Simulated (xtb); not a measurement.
xtb input (GFN1-xTB):

```bash
xtb mol.xyz --gfn 1 --sp --chrg 0 --uhf 0
```
mol.xyz:
```
2

Hf    -0.00000000    -0.00000000    -0.17333918
O      0.00000000     0.00000000     1.56005259
```

Output:

```
           -------------------------------------------------
          |                Calculation Setup                |
           -------------------------------------------------

           -------------------------------------------------
          |                 G F N 1 - x T B                 |
           -------------------------------------------------

        Reference                      10.1021/acs.jctc.7b00118
      * Hamiltonian:
        H0-scaling (s, p, d)           1.850000    2.250000    2.000000
        zeta-weighting                 0.000000
      * Dispersion:
        s8                             2.400000
        a1                             0.630000
        a2                             5.000000
        s9                             0.000000
      * Repulsion:
        kExp                           1.500000
        rExp                           1.000000
      * Coulomb:
        alpha                          2.000000
        third order                    atomic
        anisotropic                    false
      * Halogen bond correction:
        rad-scale                      1.300000
        damping                        0.440000

          ...................................................
          :                      SETUP                      :
          :.................................................:
          :  # basis functions                  14          :
          :  # atomic orbitals                  13          :
          :  # shells                            5          :
          :  # electrons                        10          :
          :  # halogen bonds                     0          :
          :  max. iterations                   250          :
          :  Hamiltonian                  GFN1-xTB          :
          :  restarted?                      false          :
          :  GBSA solvation                  false          :
          :  PC potential                    false          :
          :  electronic temp.          300.0000000     K    :
          :  accuracy                    1.0000000          :
          :  -> integral cutoff          0.2500000E+02      :
          :  -> integral neglect         0.1000000E-07      :
          :  -> SCF convergence          0.1000000E-05 Eh   :
          :  -> wf. convergence          0.2000000E-04 e    :
          :  Broyden damping             0.4000000          :
          :  net charge                          0          :
          :  unpaired electrons                  0          :
          ...................................................

 iter      E             dE          RMSdq      gap      omega  full diag
   1     -5.5555903 -0.555559E+01  0.869E+00    0.78       0.0  T
   2     -5.5900922 -0.345019E-01  0.919E+00    0.91       1.0  T
   3     -5.6949164 -0.104824E+00  0.540E+00    0.88       1.0  T
   4     -5.6164184  0.784979E-01  0.556E+00    0.80       1.0  T
   5     -5.7103966 -0.939782E-01  0.506E-01    0.86       1.0  T
   6     -5.7111431 -0.746452E-03  0.932E-02    0.86       1.0  T
   7     -5.7111631 -0.199984E-04  0.423E-02    0.86       1.7  T
   8     -5.7111682 -0.513344E-05  0.782E-03    0.86       9.0  T
   9     -5.7111684 -0.181124E-06  0.976E-04    0.86      72.5  T
  10     -5.7111684 -0.291215E-08  0.252E-05    0.86    2802.6  T
  11     -5.7111684 -0.185718E-11  0.148E-06    0.86   47876.4  T

   *** convergence criteria satisfied after 11 iterations ***

         #    Occupation            Energy/Eh            Energy/eV
      -------------------------------------------------------------
         1        2.0000           -0.6296820             -17.1345
         2        2.0000           -0.3995247             -10.8716
         3        2.0000           -0.3940448             -10.7225
         4        2.0000           -0.3940448             -10.7225
         5        2.0000           -0.2536186              -6.9013 (HOMO)
         6                         -0.2221596              -6.0453 (LUMO)
         7                         -0.2221596              -6.0453
         8                         -0.2074240              -5.6443
         9                         -0.2074240              -5.6443
        10                         -0.1493995              -4.0654
       ...                                ...                  ...
        13                          0.3073236               8.3627
      -------------------------------------------------------------
                  HL-Gap            0.0314590 Eh            0.8560 eV
             Fermi-level           -0.2382183 Eh           -6.4823 eV

 SCC (total)                   0 d,  0 h,  0 min,  0.003 sec
 SCC setup                      ...        0 min,  0.000 sec (  6.028%)
 Dispersion                     ...        0 min,  0.000 sec (  1.779%)
 classical contributions        ...        0 min,  0.000 sec (  1.004%)
 integral evaluation            ...        0 min,  0.001 sec ( 22.836%)
 iterations                     ...        0 min,  0.001 sec ( 44.276%)
 molecular gradient             ...        0 min,  0.001 sec ( 16.836%)
 printout                       ...        0 min,  0.000 sec (  6.619%)

         :::::::::::::::::::::::::::::::::::::::::::::::::::::
         ::                     SUMMARY                     ::
         :::::::::::::::::::::::::::::::::::::::::::::::::::::
         :: total energy              -5.674033488848 Eh    ::
         :: gradient norm              0.067909136433 Eh/a0 ::
         :: HOMO-LUMO gap              0.856041802331 eV    ::
         ::.................................................::
         :: SCC energy                -5.711168391150 Eh    ::
         :: -> electrostatic           0.127891192180 Eh    ::
         :: repulsion energy           0.037367777297 Eh    ::
         :: dispersion energy         -0.000232874996 Eh    ::
         :: halogen bond corr.         0.000000000000 Eh    ::
         :: add. restraining           0.000000000000 Eh    ::
         :: total charge              -0.000000000000 e     ::
         :::::::::::::::::::::::::::::::::::::::::::::::::::::

           -------------------------------------------------
          |                Property Printout                |
           -------------------------------------------------

    * Orbital Energies and Occupations

         #    Occupation            Energy/Eh            Energy/eV
      -------------------------------------------------------------
         1        2.0000           -0.6296820             -17.1345
         2        2.0000           -0.3995247             -10.8716
         3        2.0000           -0.3940448             -10.7225
         4        2.0000           -0.3940448             -10.7225
         5        2.0000           -0.2536186              -6.9013 (HOMO)
         6                         -0.2221596              -6.0453 (LUMO)
         7                         -0.2221596              -6.0453
         8                         -0.2074240              -5.6443
         9                         -0.2074240              -5.6443
        10                         -0.1493995              -4.0654
        11                         -0.1089469              -2.9646
        12                         -0.1089469              -2.9646
        13                          0.3073236               8.3627
      -------------------------------------------------------------
                  HL-Gap            0.0314590 Eh            0.8560 eV
             Fermi-level           -0.2382183 Eh           -6.4823 eV

  Mulliken/CM5 charges         n(s)   n(p)   n(d)
     1Hf    0.75485  1.06493   1.445  0.708  1.092
     2O    -0.75485 -1.06493   1.678  5.076  0.000

Wiberg/Mayer (AO) data.
Note: The following floating-point exceptions are signalling: IEEE_DENORMAL
normal termination of xtb
largest (>0.10) Wiberg bond orders for each atom

 ---------------------------------------------------------------------------
     #   Z sym  total        # sym  WBO       # sym  WBO       # sym  WBO
 ---------------------------------------------------------------------------
     1  72 Hf   2.106 --     2 O    2.106
     2   8 O    2.106 --     1 Hf   2.106
 ---------------------------------------------------------------------------

Topologies differ in total number of bonds
Writing topology from bond orders to xtbtopo.mol

 dipole moment from electron density (au)
     X       Y       Z
   0.0000   0.0000  -3.3673  total (Debye):    8.559

           -------------------------------------------------
          | TOTAL ENERGY               -5.674033488848 Eh   |
          | GRADIENT NORM               0.067909136433 Eh/α |
          | HOMO-LUMO GAP               0.856041802331 eV   |
           -------------------------------------------------

------------------------------------------------------------------------
------------------------------------------------------------------------
 total:
 SCF:
```
